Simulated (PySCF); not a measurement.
Predicted microwave data (B3LYP/def2-SVPD in PySCF (dipole) on a GFN2-xTB geometry, gas phase) for one isomer of C3H11NOSi2:

```
Rotational constants : A = 2700, B = 1131, C = 871.4 MHz
Dipole components    : |μa| = 1.00 D, |μb| = 0.85 D, |μc| = 0.39 D
Inertial defect      : -53.93 u·Å²
κ                    : -0.72
```

Question: Which structure is it? (One computed conformer of each.)
A. `[NH2:1][Si@@H:2]([O:3][SiH3:4])[CH:5]1[CH2:6][CH2:7]1` with H–N1–Si2–O3 46° and -174°, N1–Si2–O3–Si4 30°, N1–Si2–C5–C6 148°
B. `[CH2:1]=[C:2]([CH3:3])[Si@H:4]([NH2:5])[O:6][SiH3:7]` with C1–C2–Si4–N5 129°, C2–Si4–N5–H -165° and 57°, C2–Si4–O6–Si7 42°
C. `[CH3:1][O:2][SiH2:3]/[CH:4]=[CH:5]/[SiH2:6][NH2:7]` with C1–O2–Si3–C4 -57°, O2–Si3–C4–C5 155°, C4–C5–Si6–N7 160°, C5–Si6–N7–H -47° and 175°
D. `[CH3:1][NH:2][SiH2:3][C:4](=[O:5])[SiH2:6][CH3:7]` with C1–N2–Si3–C4 -60°, N2–Si3–C4–O5 37°, Si3–C4–Si6–C7 -46°
E. `[CH2:1]=[CH:2][CH2:3][Si@@H:4]([OH:5])[SiH2:6][NH2:7]` with C1–C2–C3–Si4 -101°, C2–C3–Si4–O5 -56°, C3–Si4–O5–H -52°, C3–Si4–Si6–N7 -165°, Si4–Si6–N7–H 45° and -177°

Answer: B. It is C=C(C)[Si@H](N)O[SiH3], an asymmetric top, point group C1. The candidates at the same level (rigid rotor, commonest isotopes):

| SMILES | A (MHz) | B (MHz) | C (MHz) | μa (D) | μb (D) | μc (D) | Δ (u·Å²) | point group | rotor |
| --- | --- | --- | --- | --- | --- | --- | --- | --- | --- |
| N[Si@@H](O[SiH3])C1CC1 | 3211 | 961.5 | 807.5 | 0.64 | 0.97 | 0.34 | -57.12 | C1 | asymmetric top |
| C=C(C)[Si@H](N)O[SiH3] | 2700 | 1131 | 871.4 | 1.00 | 0.85 | 0.39 | -53.93 | C1 | asymmetric top |
| CO[SiH2]/C=C/[SiH2]N | 4738 | 560.0 | 536.1 | 1.09 | 1.45 | 1.33 | -66.41 | C1 | near-prolate asymmetric top |
| CN[SiH2]C(=O)[SiH2]C | 3550 | 849.6 | 737.1 | 0.47 | 1.61 | 0.76 | -51.59 | C1 | near-prolate asymmetric top |
| C=CC[Si@@H](O)[SiH2]N | 2395 | 1109 | 890.9 | 0.48 | 0.89 | 0.64 | -99.56 | C1 | asymmetric top |

`C=CC[Si@@H](O)[SiH2]N` has A 11 % too low; `N[Si@@H](O[SiH3])C1CC1` has A 19 % too high; `CO[SiH2]/C=C/[SiH2]N` has A 75 % too high; `CN[SiH2]C(=O)[SiH2]C` has A 31 % too high. No structure here is proved a minimum.

Run times: 5 timed runs behind this (TDDFT B3LYP/def2-SVPD; inputs of 18 atoms) took 53 to 99 s of wall time each (median 85 s), on one thread of Arm Neoverse N1 or Intel Xeon Platinum 8259CL. The hosts were shared, so the times are rough.
